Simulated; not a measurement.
Neutral hassium, 108 electrons, occupied as [Rn] 5f14 6d6 7d2 (not the ground configuration). Method: scalar-relativistic Kohn-Sham, SCAN, spin-unpolarised, spherical densities, finite nucleus; meta-GGA in the generalised Kohn-Sham scheme; Fermi nuclear charge, rms radius 5.97 fm (estimated from 0.836 A^(1/3) + 0.57 fm); computed with a radial shooting solver on a logarithmic mesh with Libxc functionals.

Unscreened Slater integrals over Kohn-Sham orbitals (hartree).

\begin{tabular}{lr}
integral & value \\ \hline
F0(7d,7d) & 0.11666 \\
F2(7d,7d) & 0.062531 \\
F4(7d,7d) & 0.041421 \\
F0(7d,6d) & 0.15065 \\
F2(7d,6d) & 0.022363 \\
F4(7d,6d) & 0.0082312 \\
G0(7d,6d) & 0.0042711 \\
G2(7d,6d) & 0.0053406 \\
G4(7d,6d) & 0.0043007 \\
F0(7d,5f) & 0.15476 \\
F2(7d,5f) & 0.0082564 \\
F4(7d,5f) & 0.0029979 \\
G1(7d,5f) & 0.0020641 \\
G3(7d,5f) & 0.0018880 \\
G5(7d,5f) & 0.0015324 \\
F0(7d,6p) & 0.15309 \\
F2(7d,6p) & 0.014629 \\
G1(7d,6p) & 0.0077922 \\
G3(7d,6p) & 0.0052428 \\
F0(6d,6d) & 0.47073 \\
F2(6d,6d) & 0.25011 \\
F4(6d,6d) & 0.16671 \\
F0(6d,5f) & 0.59145 \\
F2(6d,5f) & 0.17137 \\
F4(6d,5f) & 0.084623 \\
G1(6d,5f) & 0.063658 \\
G3(6d,5f) & 0.054691 \\
G5(6d,5f) & 0.043367 \\
F0(6d,6p) & 0.54654 \\
F2(6d,6p) & 0.26365 \\
G1(6d,6p) & 0.29230 \\
G3(6d,6p) & 0.18357 \\
F0(5f,5f) & 1.1297 \\
F2(5f,5f) & 0.57200 \\
F4(5f,5f) & 0.37943 \\
F6(5f,5f) & 0.28114 \\
F0(5f,6p) & 0.81022 \\
F2(5f,6p) & 0.32993 \\
G2(5f,6p) & 0.17094 \\
G4(5f,6p) & 0.13327 \\
F0(6p,6p) & 0.69214 \\
F2(6p,6p) & 0.38013 \\
\end{tabular}

Derived for the open shells (J is the average intra-shell exchange parameter used in DFT+U). 6d: Racah B = F2/49 - 5 F4/441 = 0.003214 hartree, C = 35 F4/441 = 0.01323 hartree, C/B = 4.12, F4/F2 = 0.667, J = (F2 + F4)/14 = 0.02977 hartree. 7d: Racah B = F2/49 - 5 F4/441 = 0.0008065 hartree, C = 35 F4/441 = 0.003287 hartree, C/B = 4.08, F4/F2 = 0.662, J = (F2 + F4)/14 = 0.007425 hartree.

Timing: the calculation behind this took 0.23 s (wall time) on one thread (processor not recorded).
